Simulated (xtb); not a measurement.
The xtb input:
```
$ xtb mol.xyz --gfn 2 --uhf 1 --opt vtight --json

# file mol.xyz
5

N      0.78875875    -0.48801416    -0.02333934
C     -0.41459689    -0.07245333     0.07294942
O     -0.62968482     1.18711448    -0.01148304
H      1.51774713     0.22036663    -0.24662401
H     -1.19510851    -0.78039453     0.16631916
```

What does this run give for the dipole moment, total energy at the end of the optimisation?


The dipole moment is 1.20 D and the total energy at the end of the optimisation is -10.0425 Eh.
